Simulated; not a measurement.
Og, 118 electrons, occupied as [Rn] 5f14 6d10 7s2 7p6 (a chosen configuration; the ground configuration is not known). Method: scalar-relativistic Kohn-Sham, PBE, spin-polarised, spherical densities, point nucleus; computed with a radial shooting solver on a logarithmic mesh with Libxc functionals.

Local quantities along the radius. ELF = 1/(1 + alpha^2) is the electron localisation function; alpha = (tau - tau_W)/tau_unif compares the Pauli kinetic energy density with that of the uniform gas (summed over spins). tau is taken from the large components.

r (bohr),ELF,alpha
0.0005825,1.000,0.009387
0.0006835,1.000,0.01092
0.0008021,1.000,0.01280
0.0009413,1.000,0.01515
0.001096,1.000,0.01795
0.001286,1.000,0.02173
0.001509,0.999,0.02668
0.001757,0.999,0.03292
0.002062,0.998,0.04184
0.002419,0.997,0.05434
0.002839,0.995,0.07230
0.003305,0.991,0.09723
0.003879,0.982,0.1366
0.004552,0.962,0.1978
0.005299,0.923,0.2884
0.006219,0.840,0.4367
0.007298,0.696,0.6606
0.008564,0.520,0.9613
0.00997,0.388,1.257
0.0117,0.329,1.428
0.01373,0.358,1.339
0.01598,0.459,1.086
0.01876,0.601,0.8145
0.02201,0.713,0.6349
0.02583,0.760,0.5612
0.03007,0.742,0.5901
0.03529,0.641,0.7491
0.04141,0.471,1.059
0.04821,0.357,1.342
0.05657,0.379,1.280
0.06639,0.527,0.9466
0.07791,0.664,0.7117
0.0907,0.686,0.6763
0.1064,0.572,0.8645
0.1249,0.389,1.254
0.1454,0.361,1.331
0.1706,0.528,0.9459
0.2002,0.678,0.6894
0.235,0.672,0.6983
0.2736,0.501,0.9975
0.321,0.307,1.504
0.3767,0.394,1.241
0.4386,0.598,0.8206
0.5147,0.641,0.7484
0.604,0.549,0.9059
0.7088,0.448,1.111
0.8251,0.450,1.106
0.9683,0.526,0.9488
1.136,0.557,0.8913
1.323,0.517,0.9669
1.552,0.460,1.084
1.822,0.456,1.093
2.138,0.520,0.9613
2.489,0.601,0.8154
2.921,0.646,0.7408
3.427,0.617,0.7884
3.99,0.506,0.9882
4.682,0.313,1.481
5.495,0.128,2.611
6.448,0.032,5.459
7.507,0.006,13.12
8.809,0.001,40.63

On this mesh the ELF has minima near r = 0.012, 0.048, 0.15, 0.32, 0.71, 1.8 bohr, which separate the shells, and maxima near 0.026 (0.76), 0.091 (0.69), 0.20 (0.68), 0.51 (0.64), 1.1 (0.56), 2.9 (0.65).

Self-consistent cycle (total energy in hartree, residual of the potential): 1: -54498.27676, 2e+01; 2: -54499.84735, 1e+01; 3: -54494.10369, 2e+00; 4: -54493.00205, 3e-01; 5: -54493.01133, 2e-02; 6: -54493.02522, 3e-03; 7: -54493.02598, 3e-04; 8: -54493.02611, 2e-04; 9: -54493.02609, 6e-05; 10: -54493.02609, 1e-05; 11: -54493.02609, 2e-07; 12: -54493.02609, 3e-08; 13: -54493.02609, 2e-08.

Run time: the calculation behind this needed 0.6 s on one thread of Intel Xeon Platinum 8259CL. The host was shared, so the time is rough.
